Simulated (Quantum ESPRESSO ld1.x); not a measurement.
Values are calculated unless marked as measured or tabulated.
Species: Fm9+. Configuration: [Rn] 5f5 (the NIST ground configuration). Code: ld1.x of Quantum ESPRESSO 7.5. Model: Dirac Kohn-Sham, PBEsol, spin-unpolarised, spherical densities, point nucleus; open shells are shared between the two j in proportion to 2j + 1.

Normalised radial functions P(r) = r R(r) (large component), r in bohr:

```
   r/bohr * 5d5/2, o 6s1/2, + 5f5/2 (the largest magnitude, 1.37, reaches the edge; | marks zero, & curves that meet)
0.0008928                             & o
 0.001191                             & o
 0.001576                             &  o
 0.002101                             &  o
 0.002803                             &  o
 0.003738                             &  o
 0.004986                             &  o
  0.00665                             &  o
 0.008869                             & o
  0.01183                             &o
  0.01565                            o+*
  0.02088                          o  + *
  0.02784                        o    +  *
  0.03714                         o   +    *
  0.04953                           o |+      *
  0.06606                             | +o       *
  0.08811                             |    + o   *
   0.1175                             |    o* +
   0.1555                          &  |          +
   0.2074                *   o        |            +
   0.2766               *        o    |        +
   0.3689                           * +       o
   0.4921                +            |            o   *
   0.6563       +                     o                          *
   0.8753       +   o                 |                     *
    1.167       o     +               |          *
    1.545               o     +       |  *
     2.06                        o +  |*
    2.748                            &*
    3.665                             &
```

5d5/2: eigenvalue -284.87 eV, 2 radial nodes at r = 0.142, 0.379 bohr, <r> = 0.735 bohr, 90 % of the charge inside 1.06 bohr. 6s1/2: eigenvalue -196.78 eV, 5 radial nodes at r = 0.0131, 0.0551, 0.142, 0.310, 0.655 bohr, <r> = 1.14 bohr, 90 % of the charge inside 1.59 bohr. 5f5/2: eigenvalue -152.45 eV, 1 radial node at r = 0.365 bohr, <r> = 0.894 bohr, 90 % of the charge inside 1.34 bohr.

Timing: the calculation behind this took 1.3 s on one thread (processor not recorded).
